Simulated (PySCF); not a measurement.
These are CAM-B3LYP-D3(BJ)/def2-TZVP (PySCF) values and carry that method's errors. Gas-phase values, no solvent. One relaxed conformer stands for a flexible species; it need not be the lowest. Excitations are Tamm–Dancoff values on a coarser integration grid. The basis has no diffuse functions, so Rydberg states are missing or too high.

Reference species (SMILES): `BN=C=C` (neutral, multiplicity 1).

```yaml
T1 excitation (TDA): 3.74 eV
S1–T1 gap (TDA): 0.90 eV
```

Changed species: `B=NC=C`.

**Question.** What does the change do to the T1 excitation (TDA) and S1–T1 gap (TDA)?

**Answer.** the T1 excitation (TDA) decreases by 0.03 eV, to 3.71 eV; the S1–T1 gap (TDA) rises by 1.35 eV, to 2.25 eV.
